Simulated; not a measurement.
Pa2+, configuration [Rn] 5f2 7s1 (not the ground configuration).

Calculated with a radial shooting solver on a logarithmic mesh with Libxc functionals: Dirac Kohn-Sham, PBE, spin-unpolarised, spherical densities, finite nucleus; open shells are shared between the two j in proportion to 2j + 1; Fermi nuclear charge, rms radius 5.6995 fm.

Energy parts (hartree):
total: -27285.7339
kinetic: 33179.4839
electron-nucleus: -70152.8217
Hartree: 10156.0827
exchange-correlation: -468.4787

Orbitals (lengths in bohr, moments of r in powers of bohr; r(max) is where P^2 peaks):
| orbital | occ. | eigenvalue (hartree) | r(max) | small-component weight |
|---|---|---|---|---|
| 1s1/2 | 2 | -4139.564 | 0.008290 | 1.24e-01 |
| 2s1/2 | 2 | -770.3868 | 0.04938 | 2.92e-02 |
| 2p1/2 | 2 | -743.3269 | 0.03532 | 2.93e-02 |
| 2p3/2 | 4 | -610.1119 | 0.04413 | 2.49e-02 |
| 3s1/2 | 2 | -194.1071 | 0.1393 | 1.00e-02 |
| 3p1/2 | 2 | -181.6469 | 0.1290 | 9.96e-03 |
| 3p3/2 | 4 | -151.0454 | 0.1465 | 8.66e-03 |
| 3d3/2 | 4 | -130.9656 | 0.1128 | 8.56e-03 |
| 3d5/2 | 6 | -124.7189 | 0.1174 | 8.23e-03 |
| 4s1/2 | 2 | -49.46632 | 0.3103 | 3.61e-03 |
| 4p1/2 | 2 | -43.84025 | 0.3062 | 3.51e-03 |
| 4p3/2 | 4 | -35.90849 | 0.3403 | 3.01e-03 |
| 4d3/2 | 4 | -26.85248 | 0.3284 | 2.80e-03 |
| 4d5/2 | 6 | -25.38881 | 0.3382 | 2.68e-03 |
| 4f5/2 | 6 | -13.49992 | 0.2887 | 2.34e-03 |
| 4f7/2 | 8 | -13.12264 | 0.2931 | 2.29e-03 |
| 5s1/2 | 2 | -11.28845 | 0.6477 | 1.14e-03 |
| 5p1/2 | 2 | -9.12187 | 0.6672 | 1.05e-03 |
| 5p3/2 | 4 | -7.27735 | 0.7390 | 8.81e-04 |
| 5d3/2 | 4 | -4.09466 | 0.8026 | 6.91e-04 |
| 5d5/2 | 6 | -3.82260 | 0.8264 | 6.54e-04 |
| 6s1/2 | 2 | -2.19431 | 1.387 | 2.76e-04 |
| 6p1/2 | 2 | -1.57163 | 1.515 | 2.21e-04 |
| 6p3/2 | 4 | -1.26577 | 1.704 | 1.74e-04 |
| 5f5/2 | 0.857143 | -0.61797 | 1.101 | 2.72e-04 |
| 5f7/2 | 1.14286 | -0.59096 | 1.123 | 2.59e-04 |
| 7s1/2 | 1 | -0.56446 | 3.245 | 5.38e-05 |

The highest occupied level is 7s1/2 at -15.360 eV. The electron density at the nucleus is 5.723e+06 e/bohr^3. The density falls to 0.001 e/bohr^3 at r = 4.46 bohr.

The calculation behind this took 0.22 s on one thread (processor not recorded).
